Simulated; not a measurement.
An input meant for Hg₂TeF₂ (charge 0, singlet; scaled by 1.12).

```yaml
crystal:
  periodic: [false, false, false]
  atoms:
    - {symbol: Hg, position_ang: [1.592454, -0.658739, -1.210350]}
    - {symbol: Hg, position_ang: [-1.376176, 0.523567, 1.179106]}
    - {symbol: Te, position_ang: [0.404014, -1.981676, 1.382559]}
    - {symbol: F, position_ang: [2.636145, -0.015091, -2.839893]}
    - {symbol: F, position_ang: [-2.999672, 2.150079, 1.354127]}
basis:
  gaussian: {orbitals: def2-SVPD}
hamiltonian: {xc: {name: revPBE}, dispersion: d4}
scf: {omitted_lower_state_checks: [starts]}
relax: {f_tol: 0.0001, max_steps: 3}
```

```sh
$ dft run in.yaml --threads 4 --pin off --events-out ev --progress --plain --max-ram 3916MiB
```

Shortened log:

```
Functional definition: revPBE
1396 factors; their error is unknown
mean field evaluation 1: about -21069.9870 eV, gradient 7.1e1 eV
mean field evaluation 2: about -20581.3186 eV, gradient 3.5e2 eV
mean field evaluation 4: about -20978.8453 eV, gradient 1.6e2 eV
mean field evaluation 8: about -21080.3817 eV, gradient 2.6e-1 eV
mean field -21080.38178086 eV, -774.6897416505 hartree, gradient 1.3e-5 eV, S^2 0.000000; 0 other end points of the search recorded, 0 dependent functions left out
reference -21080.38186051 eV, -774.6897445776 hartree; 41, 41 occupied and 110, 110 virtual orbitals, 1396 factors
relax step   1: F+E_penalty+E_count = -21080.69748740 eV  Δ(F+E_penalty+E_count) = +0.000e0 eV  max|allowed force component| = 2.213e0 eV/Å  Δτ_max = 0.0000 Å  (50 SCF iters, accepted)
1396 factors; their error is unknown
mean field evaluation 16: about -21081.2587 eV, gradient 2.4e-1 eV
mean field -21081.25878554 eV, -774.7219709782 hartree, gradient 1.4e-5 eV, S^2 0.000000; 0 other end points of the search recorded, 0 dependent functions left out
reference -21081.25886406 eV, -774.7219738638 hartree; 41, 41 occupied and 110, 110 virtual orbitals, 1396 factors
relax step   2: F+E_penalty+E_count = -21081.58078228 eV  Δ(F+E_penalty+E_count) = -8.833e-1 eV  max|allowed force component| = 1.847e0 eV/Å  Δτ_max = 0.1948 Å  (40 SCF iters, accepted)
1396 factors; their error is unknown
mean field -21081.78934248 eV, -774.7414685860 hartree, gradient 2.5e-5 eV, S^2 0.000000; 0 other end points of the search recorded, 0 dependent functions left out
reference -21081.78942002 eV, -774.7414714355 hartree; 41, 41 occupied and 110, 110 virtual orbitals, 1396 factors
relax step   3: F+E_penalty+E_count = -21082.11876915 eV  Δ(F+E_penalty+E_count) = -5.380e-1 eV  max|allowed force component| = 8.598e-1 eV/Å  Δτ_max = 0.1929 Å  (39 SCF iters, accepted)
Error: geometry relaxation did not converge after 3 steps: max|allowed force component| = 8.60e-1 eV/Å (threshold 1.0e-4). Raise `relax.max_steps` over both its present limit and 3, loosen `relax.f_tol`, or start from a geometry closer to equilibrium. Where this run's directory can be resumed (`checkpoint.write`), a resume goes on for up to `relax.max_steps` more
```

**Question.** What is wrong with this run?

**Answer.** The relaxation is allowed too few steps for its threshold. The SCF steps converged, but the relaxation ran out of steps.

Timing: the run behind this (5 atoms in its input) lasted 12 s of wall time on 4 threads of Arm Neoverse N1. The host was shared, and the program was a development build.
